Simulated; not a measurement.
C5H17AlOSi, closed shell: at the end structure of a reaction step.

in.yaml

```yaml
crystal:
  periodic: [false, false, false]
  atoms:
    - {symbol: Al, position_ang: [-0.866077, 1.505332, 0.762686]}
    - {symbol: O, position_ang: [-0.293146, -0.377953, 0.467976]}
    - {symbol: C, position_ang: [-2.461540, 1.688256, -0.378210]}
    - {symbol: C, position_ang: [-1.120730, 1.388976, 2.720334]}
    - {symbol: Si, position_ang: [0.904765, -0.953032, -0.617803]}
    - {symbol: H, position_ang: [0.470926, 2.238597, 0.234952]}
    - {symbol: C, position_ang: [0.500580, -0.135388, -2.228298]}
    - {symbol: C, position_ang: [2.566853, -0.463807, 0.046166]}
    - {symbol: C, position_ang: [0.690554, -2.801896, -0.660359]}
    - {symbol: H, position_ang: [-0.432545, -0.889064, 1.270358]}
    - {symbol: H, position_ang: [-2.237501, 1.542992, -1.440313]}
    - {symbol: H, position_ang: [-2.898703, 2.688971, -0.285857]}
    - {symbol: H, position_ang: [-3.248439, 0.975147, -0.108922]}
    - {symbol: H, position_ang: [-0.199295, 1.137283, 3.257684]}
    - {symbol: H, position_ang: [-1.459708, 2.348406, 3.126449]}
    - {symbol: H, position_ang: [-1.884052, 0.654920, 3.007297]}
    - {symbol: H, position_ang: [0.548117, 0.951317, -2.125702]}
    - {symbol: H, position_ang: [1.218038, -0.436554, -2.996495]}
    - {symbol: H, position_ang: [-0.500801, -0.405381, -2.570635]}
    - {symbol: H, position_ang: [2.763574, -0.921685, 1.019172]}
    - {symbol: H, position_ang: [2.616191, 0.621463, 0.161548]}
    - {symbol: H, position_ang: [3.363138, -0.775192, -0.635711]}
    - {symbol: H, position_ang: [-0.310399, -3.078585, -1.000048]}
    - {symbol: H, position_ang: [1.413043, -3.250195, -1.348085]}
    - {symbol: H, position_ang: [0.857254, -3.253326, 0.321917]}
basis:
  gaussian: {orbitals: def2-SVP}
correlation: {method: ccsd_t}
```

Command:

```bash
dft run in.yaml --threads 4 --pin off --events-out ev --progress --plain --max-ram 66560MiB --backend cuda --devices 0, --max-vram 37GiB
```

What the program printed:

```
Functional definition: HF
  name "HF"
  cite "Fock, Z. Phys. 61, 126 (1930) doi:10.1007/BF01340294"
  parent pbe
  exchange = exact_x
  correlation = 0
2073 factors; integrals over basis functions are off by at most 1.2e-3 eV
mean field evaluation 1: about -21890.2244 eV, gradient 5.0e1 eV
mean field evaluation 2: about -21890.2302 eV, gradient 5.0e1 eV
mean field evaluation 4: about -21896.7716 eV, gradient 4.6e0 eV
mean field evaluation 8: about -21896.8437 eV, gradient 2.2e-4 eV
mean field evaluation 16: about -21896.8382 eV, gradient 2.4e-1 eV
mean field -21896.84369625 eV, -804.6941636234 hartree, gradient 1.5e-6 eV, S^2 0.000000; 0 other end points of the search recorded, 0 dependent functions left out
16 core orbitals not correlated: weight in the atoms' cores, before any rotation towards them, 1.000 or more for the frozen orbitals, at most 0.000 for the correlated occupied ones
reference -21896.84369625 eV, -804.6941636234 hartree; 25, 25 occupied and 164, 164 virtual orbitals, 2073 factors
second order -29.80977641 eV of doubles, -0.00000000 eV of singles
cycle   1  -31.81601730 eV  change    -2.0e0 eV  update   1.1e-1
cycle   2  -32.62228636 eV  change   -8.1e-1 eV  update   3.2e-2
cycle   3  -32.74511686 eV  change   -1.2e-1 eV  update   1.2e-2
cycle   4  -32.74703315 eV  change   -1.9e-3 eV  update   3.0e-3
cycle   5  -32.74697595 eV  change    5.7e-5 eV  update   9.0e-4
cycle   6  -32.74697894 eV  change   -3.0e-6 eV  update   2.5e-4
cycle   7  -32.74696423 eV  change    1.5e-5 eV  update   8.2e-5
cycle   8  -32.74697461 eV  change   -1.0e-5 eV  update   2.6e-5
perturbative correction -0.86745909 eV, -0.0318785336 hartree
Total energy: -21930.45812995 eV, -805.9294712772 hartree
```

The lines “mean field evaluation” count trial sets of orbitals through the whole run, from several starts and some on an approximate energy, so they need not fall steadily or lie above the final value.

Time: 2.7 s of wall clock on 4 CPU threads of an AMD EPYC 7R13 and a share of one NVIDIA H100; the host was shared. Peak host memory: 1.5 GiB.
